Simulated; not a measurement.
Program: an electronic-structure code.

input.yaml

```yaml
crystal:
  periodic: [false, false, false]
  atoms:
    - { symbol: "N", position_ang: [-0.920444, 0.216911, -0.996237] }
    - { symbol: Sn, position_ang: [0.279519, -1.230176, -0.172971] }
    - { symbol: S, position_ang: [1.208755, 0.343257, 1.529338] }
    - { symbol: H, position_ang: [-0.986813, 1.191969, -0.688507] }
    - { symbol: H, position_ang: [-1.541706, 0.03614, -1.789788] }
    - { symbol: H, position_ang: [2.002689, -0.622001, 2.071965] }
basis:
  gaussian: { orbitals: def2-SVP }
hamiltonian:
  xc: pbe
neb:
  order_check: false
  images: 8
  f_tol: 0.05
  max_iterations: 8
  climbing: false
  final_atoms:
    - { symbol: "N", position_ang: [-0.74469356, 0.16876642, -0.81072418] }
    - { symbol: Sn, position_ang: [0.25481549, -1.56543873, -0.33503785] }
    - { symbol: S, position_ang: [1.56647429, -0.6079006, 1.56882479] }
    - { symbol: H, position_ang: [-0.6594501, 1.08072911, -0.35123906] }
    - { symbol: H, position_ang: [-1.42081483, 0.21247796, -1.5793732] }
    - { symbol: H, position_ang: [1.0456687, 0.64746584, 1.46134949] }
  initial_path:
    images:
      - { positions_ang: [[-0.920444, 0.216911, -0.996237], [0.279519, -1.230176, -0.172971], [1.208755, 0.343257, 1.529338], [-0.986813, 1.191969, -0.688507], [-1.541706, 0.03614, -1.789788], [2.002689, -0.622001, 2.071965]] }
      - { positions_ang: [[-0.9653776, 0.22280571, -0.94935496], [0.24517374, -1.21532677, -0.16200626], [1.15124494, 0.14926455, 1.64171654], [-0.88512691, 1.1881865, -0.72746124], [-1.51666436, 0.03441594, -1.78907489], [2.01275018, -0.44324592, 1.93998081]] }
      - { positions_ang: [[-1.0103112, 0.22870042, -0.90247292], [0.21082848, -1.20047755, -0.15104152], [1.09373489, -0.04472791, 1.75409509], [-0.78344081, 1.18440399, -0.76641548], [-1.49162272, 0.03269187, -1.78836178], [2.02281136, -0.26449083, 1.80799661]] }
      - { positions_ang: [[-1.0552448, 0.23459513, -0.85559088], [0.17648322, -1.18562832, -0.14007678], [1.03622483, -0.23872036, 1.86647363], [-0.68175472, 1.18062149, -0.80536971], [-1.46658108, 0.03096781, -1.78764867], [2.03287255, -0.08573575, 1.67601242]] }
      - { positions_ang: [[-1.1001784, 0.24048984, -0.80870885], [0.14213796, -1.17077909, -0.12911204], [0.97871478, -0.43271281, 1.97885217], [-0.58006863, 1.17683899, -0.84432395], [-1.44153944, 0.02924375, -1.78693556], [2.04293373, 0.09301933, 1.54402823]] }
      - { positions_ang: [[-1.08065057, 0.23514044, -0.78809631], [0.13939313, -1.20803051, -0.14711947], [1.01846137, -0.53839699, 1.98323959], [-0.54369497, 1.164479, -0.80684974], [-1.42810709, 0.04883685, -1.76355614], [1.93659814, 0.2340712, 1.47618206]] }
      - { positions_ang: [[-0.99666132, 0.21854694, -0.79375328], [0.16824872, -1.29738256, -0.19409906], [1.1554646, -0.55577289, 1.87963589], [-0.57263376, 1.14354153, -0.69294707], [-1.42628402, 0.08974713, -1.7175104], [1.71386578, 0.33741986, 1.47247392]] }
      - { positions_ang: [[-0.91267206, 0.20195343, -0.79941025], [0.19710431, -1.38673462, -0.24107866], [1.29246783, -0.57314879, 1.77603219], [-0.60157254, 1.12260405, -0.5790444], [-1.42446096, 0.13065741, -1.67146467], [1.49113342, 0.44076852, 1.46876578]] }
      - { positions_ang: [[-0.82868281, 0.18535992, -0.80506721], [0.2259599, -1.47608667, -0.28805826], [1.42947106, -0.5905247, 1.67242849], [-0.63051132, 1.10166658, -0.46514173], [-1.42263789, 0.17156768, -1.62541893], [1.26840106, 0.54411718, 1.46505764]] }
      - { positions_ang: [[-0.74469356, 0.16876642, -0.81072418], [0.25481549, -1.56543873, -0.33503785], [1.56647429, -0.6079006, 1.56882479], [-0.6594501, 1.08072911, -0.35123906], [-1.42081483, 0.21247796, -1.5793732], [1.0456687, 0.64746584, 1.46134949]] }
  n_images: 5
```

Command:

```bash
$ dft run input.yaml --threads 1 --pin off --max-ram 2048MiB --backend cpu --events-out ev --progress --plain --runs-dir out
```

Does this input run?

The input was rejected before any iteration.

```
Error: YAML parse error: error: line 39 column 3: unknown field `n_images`, expected one of images, spring, climbing, order_check, relax_end_points, f_tol, exx_force_gate, max_iterations, max_displacement, density_extrapolation, optimiser, initial_path, freeze_fraction, magnetization_jump, magnetization_bend, levels_near_fermi, parallel_images, constraints, final_atoms
  --> <input>:39:3
   |
37 |       - { positions_ang: [[-0.82868281, 0.18535992, -0.80506721], […
38 |       - { positions_ang: [[-0.74469356, 0.16876642, -0.81072418], […
39 |   n_images: 5
   |   ^ unknown field `n_images`, expected one of images, spring, climbing, order_check, relax_end_points, f_tol, exx_force_gate, max_iterations, max_displacement, density_extrapolation, optimiser, initial_path, freeze_fraction, magnetization_jump, magnetization_bend, levels_near_fermi, parallel_images, constraints, final_atoms
```

Cost: the PBE/def2-SVP path search behind this (6 atoms in its input) lasted 0.02 s of wall time on one thread of Arm Neoverse V1. The host was shared with other jobs. The program was a development build.
